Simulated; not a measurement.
# A barrier at the coupled-cluster level

Start structure (GeH6O, closed shell), relaxed at PBE0-D4/def2-TZVP:

```
8
angstrom
Ge -0.5156 0.6882 0.9420
H -1.5166 0.3419 -0.1689
H 0.1194 -0.5955 1.4919
H -1.2848 1.3774 2.0847
H 0.5610 1.6401 0.4157
H 0.4201 -0.8891 -2.1719
O 1.0585 -0.8318 -1.4571
H 1.1580 -1.7311 -1.1362
```

The step: GeH₄ + H₂O → GeH₄O ([OH][GeH3]) + H₂; bonds formed: Ge1–O7, H2–H6; bonds broken: Ge1–H2, H6–O7. Basis: def2-TZVPP and def2-QZVPP; cores frozen in the correlated methods. Filled d shells of the heavier atoms are correlated. The def2 sets are not built for correlating such inner shells, so the correlated values are less sure here. Extrapolation: Hartree–Fock as exp(−7.88 √X), correlation as X^−2.97. Energies below are by CCSD(T) at an estimated basis limit (MP2 extrapolated from triple and quadruple zeta, plus CCSD(T) − MP2 in triple zeta).

Task: What are the electronic barrier and the energy of the step, from the start structure to the end structure? (An estimate is asked for; the value comes from the calculation.)

Result: Computed: Barrier 51.60 kcal/mol; step energy 1.70 kcal/mol (uphill); reverse barrier, their difference, 49.90 kcal/mol. Barrier and step energy count from the start structure, the reverse barrier from the end structure.

The saddle point: One imaginary mode of 1338i cm⁻¹.
```tsv
pair	start (Å)	saddle (Å)	end (Å)
Ge1–O7	3.25	2.02	1.78
H2–H6	3.05	1.09	0.75
Ge1–H2	1.53	1.91	4.32
H6–O7	0.96	1.15	2.54
```

Zero-point energy (harmonic, PBE0-D4): ZPE is 33.04 kcal/mol at the start and 31.35 kcal/mol at the saddle, so the barrier goes from 51.60 to 49.91 kcal/mol.

No T1 diagnostic of these runs exceeds 0.014.

Labels in which every atom is bracketed show which atoms are joined, not bond orders.

For scale, one of the runs: CCSD(T)/def2-TZVPP, 163 basis functions (an equivalent command: `dft run in.yaml --threads 2`). Time: 20 s of wall clock on 2 CPU threads; the host was shared. Peak host memory: 1.3 GiB.
